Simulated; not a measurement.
Species: the radium ion Ra7+. Configuration: [Xe] 4f14 5d10 6s1 6p(1/2: 2, 3/2: 0) (not the ground configuration). All-electron calculation, Dirac Kohn-Sham, BLYP, spin-unpolarised, spherical densities, finite nucleus; Fermi nuclear charge, rms radius 5.7211 fm. Program: a radial shooting solver on a logarithmic mesh with Libxc functionals.

Normalised radial functions P(r) = r R(r) (large component), r in bohr:

r	5s1/2	5d5/2	6p1/2
0.0005693	0.0848	0.0000	0.0051
0.0008839	0.1151	0.0000	0.0078
0.001373	0.1531	0.0000	0.0118
0.002131	0.1971	0.0001	0.0185
0.003283	0.2398	0.0003	0.0292
0.005097	0.2671	0.0012	0.0472
0.007914	0.2482	0.0039	0.0759
0.01229	0.1413	0.0124	0.1168
0.01908	-0.0778	0.0371	0.1611
0.02963	-0.3351	0.0998	0.1729
0.046	-0.3733	0.2274	0.0857
0.07085	0.0559	0.3914	-0.1167
0.11	0.5669	0.4048	-0.2433
0.1708	0.0776	-0.0220	0.0275
0.2652	-0.8169	-0.5942	0.3468
0.4118	0.0880	-0.2860	-0.0904
0.6395	1.3924	0.7975	-0.5132
0.9929	0.8803	1.1270	0.2406
1.529	0.1525	0.5391	0.9316
2.375	0.0052	0.0865	0.5290
3.687	0.0000	0.0030	0.0718
5.725	0.0000	0.0000	0.0013

5s1/2: eigenvalue -321.47 eV, 4 radial nodes at r = 0.0167, 0.0681, 0.176, 0.403 bohr, <r> = 0.731 bohr, 90 % of the charge inside 1.03 bohr. 5d5/2: eigenvalue -145.54 eV, 2 radial nodes at r = 0.168, 0.466 bohr, <r> = 0.992 bohr, 90 % of the charge inside 1.45 bohr. 6p1/2: eigenvalue -91.333 eV, 4 radial nodes at r = 0.0564, 0.166, 0.390, 0.899 bohr, <r> = 1.69 bohr, 90 % of the charge inside 2.38 bohr.

The calculation behind this took 0.13 s of wall time on one thread (processor not recorded).
